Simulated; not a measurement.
A set of 12 reactions (ligand exchange), with CCSD(T)/CBS values in kJ/mol:

```csv
reaction,ΔE
`C[O][Ge]([F])([F])[F]` + CH₃OH → `C[O][Ge]([F])([F])[O]C` + H–F,13.9
`CO[SiH](C)S` + NH₃ → `CO[SiH](C)N` + H₂S,8.4
`OC[AsH2]` + `N[SiH3]` → `[SiH3]N[AsH2]` + CH₃OH,-6.7
`CO[SiH](F)SC` + H₂S → `CS[SiH](F)S` + CH₃OH,50.3
`[SiH3]S[SiH]1CO1` + H₂Te → `[TeH][SiH]1CO1` + `[SiH3]S`,4.0
`[F][Hf]([F])([F])[F]` + CH₃SH → `C[S][Hf]([F])([F])[F]` + H–F,85.2
`C=C[SiH2][SiH2]Cl` + H₂S → `C=C[SiH2][SiH2]S` + HCl,33.3
`S=C[SiH2]S` + `OCS` → `OCS[SiH2]S` + `C=S`,-72.6
`CC([SiH3])=S` + `NC(=O)S` → `O=C(S)N[SiH3]` + `CC=S`,-61.1
`B[CH2][SnH2][Cl]` + H–F → `B[CH2][SnH2][F]` + HCl,39.6
`F[CH2][SnH2][SH]` + CH₃OH → `C[O][SnH2][SH]` + `CF`,-53.5
`C[BH][AlH][SiH2]C` + `O[SiH3]` → `C[SiH2][AlH][O][SiH3]` + `BC`,-197.0
```

Gas-phase electronic energies from the program, PBE0-D4/def2-TZVP geometries. CCSD(T)/CBS adds triple-zeta CCSD(T) − MP2 to the extrapolated MP2 energy (def2 sets, frozen cores). This one scheme is used for every species. DFT in def2-TZVPP. Elements past krypton have def2 core potentials. For As, Ge, Hf, Sn, Te outer-core shells are correlated without core-valence functions, which leaves a few kJ/mol of doubt a bond. Scalar relativity is left out up to krypton. One conformer a species, not always the lowest. Close contacts that the SMILES don't draw, and that count in the energies: H···Hf 2.70 Å in `C[S][Hf]([F])([F])[F]`.

(1) Give the mean, mean absolute and largest difference (level minus CCSD(T)/CBS, kJ/mol) for: r2SCAN-D4, ωB97X-V, ωB97M-V, B2PLYP, PBE0, HF/def2-TZVPP, MP2/def2-TZVPP, CCSD/def2-TZVPP, CCSD(T)/def2-TZVPP, HF/def2-QZVPP, MP2/def2-QZVPP, SCS-MP2/def2-QZVPP, HF/CBS(def2), MP2/CBS(def2). (Estimate.)

The largest T1 diagnostic in the set is 0.016, for `C=S` (customary mark 0.02).

CCSD(T)/CBS is a level of theory with its own doubt, and the functionals carry their triple-zeta basis error, so these figures describe this set and don't rank the functionals.

Results:

(1) Computed: 
| level | mean | mean absolute | largest |
| --- | --- | --- | --- |
| r2SCAN-D4 | 1.8 | 4.6 | 10.1 |
| ωB97X-V | 2.0 | 4.2 | 16.3 |
| ωB97M-V | 2.0 | 3.7 | 11.3 |
| B2PLYP | 1.4 | 4.7 | 14.3 |
| PBE0 | 3.8 | 6.1 | 16.6 |
| HF/def2-TZVPP | 2.4 | 13.1 | 28.0 |
| MP2/def2-TZVPP | -0.9 | 2.2 | -9.7 |
| CCSD/def2-TZVPP | 1.4 | 4.0 | 6.8 |
| CCSD(T)/def2-TZVPP | 0.7 | 2.0 | 4.2 |
| HF/def2-QZVPP | 2.2 | 14.5 | 30.3 |
| MP2/def2-QZVPP | -1.4 | 2.5 | -10.6 |
| SCS-MP2/def2-QZVPP | -0.6 | 4.0 | -12.0 |
| HF/CBS(def2) | 2.2 | 14.7 | 30.6 |
| MP2/CBS(def2) | -1.6 | 3.4 | -9.9 |

Wall times of runs on species here (2 to 15 atoms): PBE0-D4/def2-TZVPP single point (40 runs), 0.15 to 24 s each on 2 to 4 threads, plus one NVIDIA H100 GPU for 4 of the runs; wB97X-V/def2-TZVPP single point (40 runs), 0.4 to 27 s each on 2 to 4 threads, plus one NVIDIA H100 GPU for 4 of the runs; CCSD(T)/def2-TZVPP single point (40 runs), 0.25 s to 22 min each on 2 to 4 threads, plus one NVIDIA H100 GPU for 7 of the runs; PBE0-D4/def2-TZVP vibrational analysis (25 runs), 1.2 s to 3.8 min each on 2 to 4 threads, plus one NVIDIA H100 GPU for one of the runs. They ran on various AMD EPYC, Arm Neoverse and Intel Xeon processors (where recorded). Some hosts and some GPUs were shared with other jobs. The program was a development build.
